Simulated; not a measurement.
Harmonic frequencies (cm⁻¹) at PBE0-D4/def2-TZVP from the program: 71, 71, 143, 143, 360, 706, 1190, 1190, 1284, 1486, 1495, 1495, 2977, 3029, 3029.

Each molecule was computed in one conformer, which needn't be the lowest.

Problem. Which molecule is it?
A. `C[S][MgH]`
B. `C[S][Mg][OH]`
C. `C[O][Mg][Cl]`
D. `C[O][Mg][SH]`

Solution. C.

Wall-clock times of runs on species here: PBE0-D4/def2-TZVP vibrational analysis (4 runs), 26 to 98 s each. They ran on 2 to 4 threads of AMD EPYC 7R13 or Intel Xeon 6975P-C (where recorded). Some shared hosts; development build.
